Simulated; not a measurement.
The gradient vanishes at this geometry of [HfH3(OH)2]− (point group C2v).

```xyz
8

Hf     0.1726    -0.3008     0.0292
O     -0.2886    -0.0359     1.9716
H     -0.7808     0.7085     2.3122
O      0.3418    -0.0566    -1.9626
H     -0.0182     0.6834    -2.4476
H      2.0619    -0.3714     0.3323
H     -0.7881     1.3724    -0.1335
H     -0.7008    -1.9996    -0.1018
```
Charge -1, spin multiplicity 1.

Is this stationary point a minimum or a saddle point for PBE0/def2-TZVPD with def2 ECPs, restricted as run? Give the evidence from the Hessian.

Minimum. Harmonic wavenumbers (cm⁻¹): 119, 138, 322, 342, 345, 460 (the lowest ones).  Spin–orbit coupling is left out, which matters for heavy atoms.
